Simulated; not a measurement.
Values are calculated unless marked as measured or tabulated.
Q: The mean radii <r> (bohr) of the occupied orbitals of an atom or ion are listed with their occupations. Code: a radial shooting solver on a logarithmic mesh with Libxc functionals. Model: scalar-relativistic Kohn-Sham, PBE, spin-polarised, spherical densities, finite nucleus; Fermi nuclear charge, rms radius of each element as measured or else 0.836 A^(1/3) + 0.57 fm.

orbital  occ.      <r>
1s down     1  0.01220
1s up       1  0.01220
2s up       1  0.05115
2s down     1  0.05115
2p up       3  0.04873
2p down     3  0.04873
3s up       1   0.1322
3s down     1   0.1322
3p up       3   0.1382
3p down     3   0.1382
3d up       5   0.1262
3d down     5   0.1262
4s up       1   0.2841
4s down     1   0.2841
4p up       3   0.3093
4p down     3   0.3093
4d up       5   0.3197
4d down     5   0.3197
4f up       7   0.3100
4f down     7   0.3100
5s up       1   0.5783
5s down     1   0.5777
5p up       3   0.6553
5p down     3   0.6546
5d up       5   0.7584
5d down     5   0.7576
6s up       1    1.275
6s down     1    1.280
6p up       3    1.613
6p down     3    1.628
5f up       7    1.135
5f down     4    1.154

Name the element and its charge. Open shells, if any, are filled with parallel spins first.

A: Z = 99, einsteinium, charge +2: Es2+ in [Rn] 5f11. The 1s radius gives Z: for a bare nucleus <r> = (2 gamma + 1)/(2Z) with gamma = sqrt(1 - (Z/c)^2), 0.01203 bohr for Z = 99, and screening makes it slightly larger (0.01220 here). The occupations add up to 97, and the charge is Z minus that.

The calculation behind this took 0.3 s of wall time on one thread (processor not recorded).
